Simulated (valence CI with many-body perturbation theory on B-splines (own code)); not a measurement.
Values are calculated unless marked as measured or tabulated.
## Hyperfine factors and g values of Ra81+

Level of theory: relativistic CI+MBPT: five valence electrons over a frozen Dirac-Fock core [He], radial functions for each j: 9 s, 9 p, 8 d, 6 f, 3 g, 1 h, with the one-electron correlation potential Σ1 (screened to all orders), the two-electron term Σ2, the three-electron term Σ3, Breit, model QED; selected single and double excitations, second order for the rest (own B-spline code, finite nucleus).

The last digits are not significant, and no measured levels were compared; by estimate large intervals hold to a few tenths of a per cent, small ones and those within an open d or f shell to about a per cent. Among the levels kept, up to 1200 cm⁻¹ of a level comes from second order outside the variational space, and about a tenth of that is noise between levels of different J, which matters for small intervals.

A/g_I is the dipole constant over the nuclear g factor μ/I (μ in nuclear magnetons, uniformly magnetised nucleus), B/Q the quadrupole constant per barn. Both hold the static response of the core; the bare values leave it out. Large factors of s and p1/2 electrons are usually good to 5 to 10 %; those of open d and f shells near neutrality can be off by tens of per cent, and small factors of p3/2, d and f electrons come from cancelling terms and can be off by a factor of two or in sign, in half-filled shells by more. B is blank for J = 1/2, where it vanishes, and for nearly pure S terms. Energies count from the lowest level.

Levels are named by their leading jj configuration (3d3/2^4 stands for four electrons in 3d with j = 3/2), which in mixed levels can hold well under half, so a name can repeat and another be missing. Letters in brackets count levels of one name in rising energy.

```tsv
Level	E (eV)	g	A/g_I (MHz)	A/g_I bare	B/Q (MHz/b)	B/Q bare
(2s^2 2p1/2^2 2p3/2) J=3/2	0	1.290	1460000	1490000	2960000	2960000
(2s^2 2p1/2 2p3/2^2) J=3/2	3168	1.420	-1920000	-1880000	98900	99000
(2s^2 2p1/2 2p3/2^2) J=5/2	3190	1.144	4880000	4890000	-5410	-5420
(2s^2 2p1/2 2p3/2^2) J=1/2	3262	0.590	1.85e+07	1.84e+07		
(2s 2p1/2^2 2p3/2^2) J=5/2	3630	1.419	1.19e+07	1.19e+07	236000	236000
(2s 2p1/2^2 2p3/2^2) J=1/2	3767	1.951	5.39e+07	5.34e+07		
(2s 2p1/2^2 2p3/2^2) J=3/2	3768	1.153	-9050000	-8890000	-200000	-200000
(2s^2 2p3/2^3) J=3/2	6441	1.275	1490000	1520000	-3070000	-3070000
(2s 2p1/2 2p3/2^3) J=3/2 [a]	6837	1.578	1.20e+07	1.19e+07	-2350000	-2350000
(2s 2p1/2 2p3/2^3) J=5/2	6881	1.267	1.54e+07	1.53e+07	-3250000	-3250000
(2s 2p1/2 2p3/2^3) J=1/2	6972	1.317	-2.18e+07	-2.15e+07		
(2s 2p1/2 2p3/2^3) J=3/2 [b]	6977	0.980	147000	229000	-1070000	-1070000
(2p1/2^2 2p3/2^3) J=3/2	7487	1.282	1410000	1470000	-3000000	-3000000
(2s 2p3/2^4) J=1/2	10169	1.889	5.43e+07	5.38e+07		
(2p1/2 2p3/2^4) J=1/2	10695	0.590	1.86e+07	1.85e+07		
(2s^2 2p1/2^2 3s) J=1/2	12402	1.976	1.56e+07	1.54e+07		
(2s^2 2p1/2^2 3p1/2) J=1/2	12542	0.634	5560000	5540000		
(2s^2 2p1/2^2 3p3/2) J=3/2	13493	1.313	439000	450000	926000	927000
(2s^2 2p1/2^2 3d3/2) J=3/2	13604	0.776	254000	254000	167000	168000
(2s^2 2p1/2^2 3d5/2) J=5/2	13842	1.180	88400	88400	168000	169000
(2s^2 2p1/2 2p3/2 3s) J=3/2 [a]	15597	1.638	2660000	2660000	1930000	1930000
(2s^2 2p1/2 2p3/2 3s) J=1/2	15610	1.280	-8920000	-8810000		
(2s^2 2p1/2 2p3/2 3s) J=5/2	15616	1.285	7730000	7720000	2930000	2940000
(2s^2 2p1/2 2p3/2 3s) J=3/2 [b]	15625	0.929	4480000	4510000	1690000	1690000
(2s^2 2p1/2 2p3/2 3p1/2) J=1/2	15735	1.720	-5580000	-5500000		
(2s^2 2p1/2 2p3/2 3p1/2) J=3/2 [a]	15740	1.107	3530000	3550000	595000	596000
(2s^2 2p1/2 2p3/2 3p1/2) J=5/2	15752	1.020	5730000	5730000	2910000	2920000
(2s^2 2p1/2 2p3/2 3p1/2) J=3/2 [b]	15813	1.283	2280000	2310000	2970000	2970000
(2s 2p1/2^2 2p3/2 3s) J=5/2	16009	1.562	1.48e+07	1.47e+07	2980000	2990000
(2s 2p1/2^2 2p3/2 3s) J=3/2 [a]	16046	1.393	1.65e+07	1.64e+07	1600000	1600000
(2s 2p1/2^2 2p3/2 3s) J=1/2	16132	0.819	-2.08e+07	-2.05e+07		
(2s 2p1/2^2 2p3/2 3s) J=3/2 [b]	16144	1.359	-4760000	-4650000	2130000	2140000
(2s 2p1/2^2 2p3/2 3p1/2) J=5/2	16160	1.297	1.28e+07	1.27e+07	2940000	2950000
(2s 2p1/2^2 2p3/2 3p1/2) J=3/2 [a]	16161	1.624	1.65e+07	1.64e+07	2060000	2060000
(2s 2p1/2^2 2p3/2 3p1/2) J=1/2	16272	1.258	-1.75e+07	-1.72e+07		
(2s 2p1/2^2 2p3/2 3p1/2) J=3/2 [b]	16273	0.951	-6060000	-5940000	1640000	1640000
(2s^2 2p1/2 2p3/2 3p3/2) J=5/2 [a]	16675	1.396	-1470000	-1440000	3200000	3200000
(2s^2 2p1/2 2p3/2 3p3/2) J=1/2 [a]	16680	1.545	-4950000	-4910000		
(2s^2 2p1/2 2p3/2 3p3/2) J=3/2 [a]	16685	1.091	6150000	6150000	-1860000	-1860000
(2s^2 2p1/2 2p3/2 3p3/2) J=7/2	16690	1.198	3480000	3490000	3880000	3890000
```

The calculation behind this needed 2.9 min of wall time on one thread of Arm Neoverse V1. The host was shared with other jobs, which can slow a run.
